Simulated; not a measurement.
Reaction (ligand exchange at the Al–N bond): `[NH2][AlH][CH2][SiH3]` + `[SiH3]S` → `[SiH3][CH2][AlH][S][SiH3]` + NH₃

Computed with an electronic-structure code on PBE0-D4/def2-TZVP structures; ΔE is electronic, products minus reactants. CBS: MP2 limit from def2 TZ/QZ plus the TZ coupled-cluster correction, frozen cores. This one scheme is used for every species. Functionals use def2-TZVPP. HSE06 is defined as in plane-wave codes. One conformer a species, not always the lowest.

Is it downhill or uphill in electronic energy at CCSD(T)/CBS, and by how much? (Best estimate.)

Computed: Downhill: ΔE = -7.9 kcal/mol.

What do these levels give: r2SCANh-D4, HSE06-D4, BHLYP-D4, PBE-QIDH, r2SCAN, BHLYP, LC-ωPBE, RPA@PBE/def2-TZVPP, HF/def2-TZVPP, CCSD/def2-TZVPP, CCSD(T)/def2-TZVPP, MP2/CBS(def2)? (Estimate.)

The calculation gave: r2SCANh-D4 -7.7, HSE06-D4 -9.0, BHLYP-D4 -7.7, PBE-QIDH -8.1, r2SCAN -7.0, BHLYP -4.7, LC-ωPBE -6.0, RPA@PBE/def2-TZVPP -6.2, HF/def2-TZVPP -4.7, CCSD/def2-TZVPP -6.4, CCSD(T)/def2-TZVPP -7.2, MP2/CBS(def2) -8.8 kcal/mol.

Largest T1 diagnostic among the species: 0.011.

In def2-TZVPP, CCSD(T) changes the Hartree–Fock value by −2.4 kcal/mol (the triples alone add −0.8 kcal/mol) and MP2 changes it by −3.3 kcal/mol. The D4 term adds −2.8 kcal/mol with B3LYP and −1.7 kcal/mol with PBE0; it sums over pairs of atoms, weighted by their polarisabilities, and B3LYP, whose exchange is more repulsive, gets the larger term. From BLYP to BHLYP (50 % exact exchange), in def2-TZVPP and without D4, ΔE moves by −1.3 kcal/mol.

B3LYP here is the variant with VWN-RPA as its local correlation; programs differ in this.

Wall-clock times of runs on species here (4 to 14 atoms): HSE06-D4/def2-TZVPP single point, 1.8 s on 2 threads; PBE0-D4/def2-TZVPP single point (4 runs), 0.46 to 7.5 s each on 2 to 4 threads; PBE0-D4/def2-TZVP relaxation (4 runs), 2.4 s to 1.9 min each on 2 to 4 threads; PBE0-D4/def2-TZVP vibrational analysis (4 runs), 7.5 s to 5.4 min each on 2 to 4 threads. They ran on various AMD EPYC and Arm Neoverse processors (where recorded). Some hosts were shared, and the program was a development build.
